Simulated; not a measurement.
Input (PBE0/6-31G*):

Input:
```yaml
crystal:
  periodic: [false, false, false]
  atoms:
    - {symbol: P, position_ang: [-0.00000000, -0.00000000, -0.08928302]}
    - {symbol: H, position_ang: [0.00000000, 0.00000000, 1.33924536]}
basis:
  gaussian:
    orbitals: 6-31G*
hamiltonian:
  xc: {name: PBE0}
magnetization: {spin_polarized: true, initial_magnetization: 2}
```

Output:

```
WARN dft: RAYON_NUM_THREADS=1 ignored (pool sized by the plan → 1); use --threads N
Functional definition: PBE0
integrals: 0.00 GiB planned
197 factors; integrals over basis functions are off by at most 1.0e-3 eV
mean field: 0.06 GiB planned
mean field evaluation 1: about -9298.7583 eV, gradient 3.3e0 eV
mean field evaluation 2: about -9298.8516 eV, gradient 1.2e0 eV
mean field evaluation 4: about -9298.8631 eV, gradient 7.2e-2 eV
mean field evaluation 8: about -9298.8614 eV, gradient 3.7e-4 eV
mean field -9298.86136394 eV, -341.7268521301 hartree, gradient 1.5e-5 eV, S^2 2.006783; 0 other end points of the search recorded, 0 dependent functions left out
reference -9298.86138145 eV, -341.7268527736 hartree; 9, 7 occupied and 12, 14 virtual orbitals, 197 factors
Total energy: -9298.86138145 eV, -341.7268527736 hartree
```
